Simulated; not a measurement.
Reactions of `C=CS[SiH2]N`.

Gas-phase electronic energies from the program, PBE0-D4/def2-TZVP geometries. CCSD(T)/CBS is the MP2 limit (def2-TZVPP, def2-QZVPP) plus CCSD(T) − MP2 in def2-TZVPP, frozen cores. This one scheme is used for every species. Functionals use def2-TZVPP. Elements past krypton have def2 core potentials. For Ga, Ge, Se, Te outer-core shells are correlated without core-valence functions, which leaves a few kJ/mol of doubt a bond. Scalar relativity is left out up to krypton. One conformer a species, not always the lowest.

| reaction | PBE0-D4 (kcal/mol) | CCSD(T)/CBS(def2) (kcal/mol) |
| --- | --- | --- |
| `C=CS[SiH2]N` + `N[SiH](N)O` → `N[SiH2]N[SiH](N)O` + `C=CS` | -2.3 | -2.9 |
| `C=CS[SiH2]N` + `[CH3][GeH]([F])[F]` → `C=C[CH2][GeH]([F])[F]` + `N[SiH2]S` | 0.5 | -0.3 |
| `C=CS[SiH2]N` + `[SiH3]C=[Se]` → `N[SiH2]C=[Se]` + `C=CS[SiH3]` | 1.2 | 1.3 |
| `C=CS[SiH2]N` + `C[SiH2]O` → `C[SiH2]O[SiH2]N` + `C=CS` | -12.3 | -14.4 |
| `C=CS[SiH2]N` + `[CH3][Ga]([F])[SiH3]` → `N[SiH2][Ga]([F])[SiH3]` + `C=CSC` | 23.0 | 25.7 |
| `C=CS[SiH2]N` + `B[TeH]` → `B[Te][SiH2]N` + `C=CS` | 1.6 | 2.0 |
| `C=CS[SiH2]N` + `[SiH3]S` → `N[SiH2]S[SiH3]` + `C=CS` | -1.3 | -1.1 |
| `C=CS[SiH2]N` + `C[SiH2]B(F)F` → `N[SiH2]B(F)F` + `C=CS[SiH2]C` | 3.6 | 3.5 |
| `C=CS[SiH2]N` + `CC#CO` → `C[SiH2]N` + `C=CSC#CO` | 16.9 | 17.8 |
| `C=CS[SiH2]N` + `BC#C` → `C#C[SiH2]N` + `BSC=C` | -5.7 | -6.8 |

Largest T1 diagnostic: 0.015, for `B[TeH]`.

Wall times of runs on species here (5 to 15 atoms): PBE0-D4/def2-TZVPP single point (28 runs), 0.75 to 9 s each on 2 to 4 threads, plus one NVIDIA H100 GPU for 3 of the runs; CCSD(T)/def2-QZVPP single point (3 runs), 12 s to 7.5 min each on 2 to 4 threads, plus one NVIDIA H100 GPU for one of the runs. They ran on various AMD EPYC, Arm Neoverse and Intel Xeon processors (where recorded). Some hosts and some GPUs were shared, and the program was a development build.
